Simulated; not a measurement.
The numbers below are computed, except where a source is named.
Fl I, configuration [Rn] 5f14 6d10 7s2 7p1 7d1 (a chosen configuration; the ground configuration is not known). Code: a radial shooting solver on a logarithmic mesh with Libxc functionals. Model: scalar-relativistic Kohn-Sham, exchange-only PBE, spin-polarised, spherical densities, point nucleus; open shells are filled with parallel spins first (spin-orbit coupling, left out, can overturn this in heavy ions).

Unscreened Slater integrals over Kohn-Sham orbitals (cm^-1). They are taken over the spin-up orbitals.

F0(7d,7d): 21555
F2(7d,7d): 10863
F4(7d,7d): 6969.9
F0(7d,7p): 28004
F2(7d,7p): 7879.9
G1(7d,7p): 5642.9
G3(7d,7p): 3466.2
F0(7d,7s): 28606
G2(7d,7s): 674.12
F0(7d,6d): 28823
F2(7d,6d): 2578.9
F4(7d,6d): 754.41
G0(7d,6d): 351.79
G2(7d,6d): 432.87
G4(7d,6d): 350.08
F0(7p,7p): 58573
F2(7p,7p): 31419
F0(7p,7s): 69021
G1(7p,7s): 31576
F0(7p,6d): 72575
F2(7p,6d): 23518
G1(7p,6d): 10714
G3(7p,6d): 8369.8
F0(7s,7s): 92340
F0(7s,6d): 104250
G2(7s,6d): 36177
F0(6d,6d): 128050
F2(6d,6d): 68151
F4(6d,6d): 45797

Derived for the open shells (J is the average intra-shell exchange parameter used in DFT+U). 7p: J = F2/5 = 6284 cm^-1. 7d: Racah B = F2/49 - 5 F4/441 = 142.7 cm^-1, C = 35 F4/441 = 553.2 cm^-1, C/B = 3.88, F4/F2 = 0.642, J = (F2 + F4)/14 = 1274 cm^-1.

Run time: the run behind this needed 0.49 s of wall time on one thread of Intel Xeon Platinum 8488C. The host was shared, so the time is rough.
